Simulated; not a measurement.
Lu11+, 60 electrons, occupied as [Kr] 4d10 4f(5/2: 6, 7/2: 5) 5s1 5p(1/2: 2, 3/2: 0) (not the ground configuration).

Calculated with a radial shooting solver on a logarithmic mesh with Libxc functionals: Dirac Kohn-Sham, BLYP, spin-unpolarised, spherical densities, finite nucleus; Fermi nuclear charge, rms radius 5.37 fm.

Energy parts (hartree):
| part | energy |
|---|---|
| total | -14541.3199 |
| kinetic | 16209.3448 |
| electron-nucleus | -35689.6186 |
| Hartree | 5234.2667 |
| exchange-correlation | -295.3129 |

Orbitals (lengths in bohr, moments of r in powers of bohr; r(max) is where P^2 peaks):
orbital	occ.	eigenvalue (hartree)	r(max)
1s1/2	2	-2328.638	0.01213
2s1/2	2	-402.6918	0.06950
2p1/2	2	-384.7994	0.05192
2p3/2	4	-343.7167	0.05844
3s1/2	2	-97.32697	0.1960
3p1/2	2	-89.39443	0.1838
3p3/2	4	-80.63091	0.1973
3d3/2	4	-67.13467	0.1551
3d5/2	6	-65.22115	0.1589
4s1/2	2	-25.52710	0.4457
4p1/2	2	-22.28553	0.4463
4p3/2	4	-20.25848	0.4746
4d3/2	4	-14.90601	0.4730
4d5/2	6	-14.52910	0.4820
4f5/2	6	-7.86022	0.4516
4f7/2	5	-7.79114	0.4561
5s1/2	1	-8.88995	0.9791
5p1/2	2	-7.80129	1.030
5p3/2	0	-7.38125	1.089

The highest occupied level is 4f7/2 at -212.01 eV. The density falls to 0.001 e/bohr^3 at r = 2.23 bohr. The electron density at the nucleus is 1.111e+06 e/bohr^3. Summed over all electrons, <r^2> = 15.25 bohr^2, which gives a Langevin (diamagnetic) susceptibility term of -12.1 x 10^-6 cm^3/mol.

Run time: the calculation behind this needed 0.19 s of wall time on one thread (processor not recorded).
